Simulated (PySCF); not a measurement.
Computed with PBE0-D3(BJ)/def2-TZVP run with PySCF 2.14.0. Isolated molecules, 0 K electronic values unless said otherwise. One relaxed conformer stands for a flexible species; it need not be the lowest. Delta-SCF ions had no search for a lower state. Excitations are Tamm–Dancoff values on a coarser integration grid. The basis has no diffuse functions, so Rydberg states are missing or too high.

Reference species (SMILES): `C=C(O)C[SiH3]` (C–C–O–H torsion 0°, O–C–C–Si torsion -69°) (neutral, multiplicity 1).

The vertical ionisation energy (Delta-SCF) is 8.64 eV and the HOMO–LUMO gap comes out as 7.15 eV. The T1 excitation (TDA) is 4.29 eV. The brightest of the four lowest singlets (TDA) is 6.97 eV.

After one change: the vertical ionisation energy (Delta-SCF) increases by 0.45 eV; the HOMO–LUMO gap is nearly the same; the T1 excitation (TDA) stays essentially unchanged; the brightest of the four lowest singlets (TDA) falls by 0.74 eV.

Q: Which change was made? The new species is one of these.
A. `C=C([SiH3])CO` (Si–C–C–O torsion -45°, C–C–O–H torsion -59°)
B. `O/C=C/C[SiH3]` (H–O–C–C torsion -1°, C–C–C–Si torsion -111°)
C. `C=C[C@@H](O)[SiH3]` (C–C–C–Si torsion 120°, Si–C–O–H torsion -66°)
D. `OC/C=C/[SiH3]` (H–O–C–C torsion 58°, O–C–C–C torsion -126°)

A: C, `C=C[C@@H](O)[SiH3]` (C–C–C–Si torsion 120°, Si–C–O–H torsion -66°)
